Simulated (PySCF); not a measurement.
Unknown compound

The spectra below were simulated for a compound C9H16.

1H NMR (400 MHz, computed): δ 1.64 (m, 2H), 1.49 (m, 4H), 1.43 (m, 2H), 1.25 (m, 2H), 1.23 (m, 2H), 1.15 (m, 4H).

13C{1H} NMR (computed): δ 32.1 (CH2), 29.5 (CH2), 27.1 (CH), 19.2 (CH2).

- NMR shieldings at PBE0/pcSseg-1/GIAO
- PBE0-D3(BJ)/def2-SVP geometry
- program: PySCF 2.14
- no solvent, one averaged value for each set of equivalent atoms, relativity neglected, one conformer

References, each an isolated molecule treated in the same way: 1H and 13C vs TMS.

Q: Propose a structure and justify it.

A: 
Rings plus π bonds: 2 (2 rings in the answer). 4 carbon signals for 9 carbons: some carbons are equivalent by symmetry or fast rotation. Carbon types of the structure: 2 × CH, 7 × CH2, which accounts for all hydrogens. δC 32.1, 29.5, 19.2: sp3 CH2 in a ring; saturated and bonded to C and H only. δC 27.1: sp3 CH in a ring; a saturated carbon with 3 carbon neighbours and no heteroatom attached. δH 1.64: hydrogen on an sp3 CH in a ring; far from electronegative atoms and π systems. δH 1.49, 1.43, 1.25, 1.23, 1.15: hydrogen on an sp3 CH2 in a ring; far from electronegative atoms and π systems.

These data were computed for SMILES [C@H]12CCC[C@H](CCC1)C2.

The data come from this structure; uniqueness wasn't tested.

Shifts are as computed. Against solution values, carbons near 30 ppm lie about +2 ppm off and those near 130 ppm about +5 ppm. Of 1211 compounds with measured shifts, 218 miss one by over three times the rms of a fit or turn the order of signals round; such compounds aren't used in these exercises. No couplings were computed; multiplicities are counted from neighbouring protons, with m where these are inequivalent, close in shift, in a saturated or five-membered ring or joined by F or P, and br s for small geminal =CH2 splittings.

Time and hardware: the PBE0/pcSseg-1 NMR shielding run behind this (25 atoms in its input) needed 51 s of wall time on one thread (processor not recorded).
